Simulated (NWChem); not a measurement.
Molecule: BPH6; SMILES of its parts B.P

```xyz
8

B      0.0000     0.0000    -1.3637
H      0.7627     0.9071    -1.6541
H      0.4043    -1.1141    -1.6541
H     -1.1670     0.2069    -1.6541
P      0.0000     0.0000     0.5579
H      1.2305    -0.2182     1.2255
H     -0.8042    -0.9566     1.2255
H     -0.4263     1.1748     1.2255
```
Atoms are numbered in this order, from 1.

Computed with NWChem. Structure relaxed at the PBE0/def2-SVP level. Vzz is the largest principal value of the second derivative of the potential at the nucleus (NWChem prints the opposite sign); η is the asymmetry. Non-relativistic.

For level Hartree-Fock/def2-SVP:

* **Vzz B1 (a.u.)**: 0.199

How do the values read with level PBE/def2-SVP instead?


- Vzz B1 (a.u.): 0.182
